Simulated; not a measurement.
Reactions of GaH₅OSi (`[SiH3][O][GaH2]`).

Computed with an electronic-structure code on PBE0-D4/def2-TZVP structures; ΔE is electronic, products minus reactants. CCSD(T)/CBS adds triple-zeta CCSD(T) − MP2 to the extrapolated MP2 energy (def2 sets, frozen cores). This one scheme is used for every species. Functionals use def2-TZVPP. B3LYP here is the variant with VWN-RPA as its local correlation; programs differ in this. Elements past krypton have def2 core potentials. For Ga, In outer-core shells are correlated without core-valence functions, which leaves a few kJ/mol of doubt a bond. Scalar relativity is left out up to krypton. One conformer a species, not always the lowest. Close contacts that the SMILES don't draw, and that count in the energies: Ga···Cl 2.78 Å in `Cl[SiH2][CH2][GaH2]`; F···In 2.52 Å in `[F][In]([F])[O]CC(F)(F)F`.

| reaction | MP2/CBS(def2) (eV) | PBE-D4 (eV) | B3LYP-D4 (eV) | HF/CBS(def2) (eV) |
| --- | --- | --- | --- | --- |
| `[SiH3][O][GaH2]` + `O[Si](O)(O)F` → `O[Si](O)(F)O[SiH3]` + `[OH][GaH2]` | -0.04 | -0.04 | -0.05 | -0.03 |
| `[SiH3][O][GaH2]` + `BOB(F)S` → `FB(S)O[SiH3]` + `B[O][GaH2]` | -0.06 | -0.10 | -0.10 | -0.08 |
| `[SiH3][O][GaH2]` + `BC(C)C` → `CC(C)[SiH3]` + `B[O][GaH2]` | -0.26 | -0.41 | -0.34 | -0.16 |
| `[SiH3][O][GaH2]` + `C=CCO` → `C=CCO[SiH3]` + `[OH][GaH2]` | 0.17 | 0.16 | 0.18 | 0.27 |
| `[SiH3][O][GaH2]` + `FC1O[SiH2][SiH2]1` → `[F][GaH][O][SiH3]` + `C1O[SiH2][SiH2]1` | -1.70 | -1.42 | -1.50 | -1.62 |
| `[SiH3][O][GaH2]` + `OBCO` → `OCBO[SiH3]` + `[OH][GaH2]` | 0.26 | 0.28 | 0.27 | 0.26 |
| `[SiH3][O][GaH2]` + `O[Si](O)(F)C[SiH2]Cl` → `Cl[SiH2][CH2][GaH2]` + `O[Si](O)(F)O[SiH3]` | -0.46 | -0.33 | -0.36 | -0.45 |
| `[SiH3][O][GaH2]` + `[F][In]([F])[O]CC(F)(F)F` → `FC(F)(F)C[O][GaH2]` + `[F][In]([F])[O][SiH3]` | 0.09 | 0.07 | 0.07 | 0.03 |
| `[SiH3][O][GaH2]` + `C[O][Al]([OH])[F]` → `C[O][Al]([F])[O][SiH3]` + `[OH][GaH2]` | -0.06 | -0.06 | -0.07 | -0.08 |
| `[SiH3][O][GaH2]` + `[SiH2]1[SiH2]S1` → `[SiH3][SiH]1[SiH2]S1` + `[OH][GaH2]` | 0.94 | 0.62 | 0.90 | 1.28 |

(1) Give the CCSD(T)/CBS values in the same order. (An estimate is asked.)

Largest T1 diagnostic: 0.017, for `[F][In]([F])[O][SiH3]`.

## Answers

(1) Computed: -0.05, -0.06, -0.28, 0.18, -1.59, 0.26, -0.46, 0.10, -0.07, 0.90 eV.

Wall-clock times of runs on species here (5 to 14 atoms): PBE-D4/def2-TZVPP single point (25 runs), 1.2 to 5.5 s each on 2 to 4 threads, plus one NVIDIA H100 GPU for 3 of the runs; B3LYP-D4/def2-TZVPP single point (25 runs), 1.8 to 11 s each on 2 to 4 threads, plus one NVIDIA H100 GPU for 3 of the runs; PBE0-D4/def2-TZVP relaxation (25 runs), 6 s to 3.8 min each on 2 to 4 threads, plus one NVIDIA H100 GPU for 4 of the runs; PBE0-D4/def2-TZVP vibrational analysis (20 runs), 32 s to 5.3 min each on 2 to 4 threads, plus one NVIDIA H100 GPU for 2 of the runs. They ran on various AMD EPYC, Arm Neoverse and Intel Xeon processors (where recorded). Some hosts and some GPUs were shared, and the program was a development build.
